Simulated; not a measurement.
Problem. Ra LXXXVI, 3 electrons, occupied as [He] 2s1. All-electron calculation, non-relativistic Kohn-Sham, PBE, spin-polarised, spherical densities, point nucleus; open shells are filled with parallel spins first (spin-orbit coupling, left out, can overturn this in heavy ions); relativity is left out, which matters for an element this heavy. Program: a radial shooting solver on a logarithmic mesh with Libxc functionals. Some entries of the table are withheld. Estimate them.

orbital  occ.  eigenvalue (eV)  <1/r> (bohr^-1)  <r^2> (bohr^2)
1s up       1        -102841.4              (1)             (2)
1s down     1        -102815.9              (3)             (4)
2s up       1        -25264.56            21.66        0.005578

Solution. 
(1) 1s up <1/r> (bohr^-1): 87.65
(2) 1s up <r^2> (bohr^2): 0.0003917
(3) 1s down <1/r> (bohr^-1): 87.65
(4) 1s down <r^2> (bohr^2): 0.0003916

Run time: the run behind this needed 0.04 s of wall time on one thread (processor not recorded).
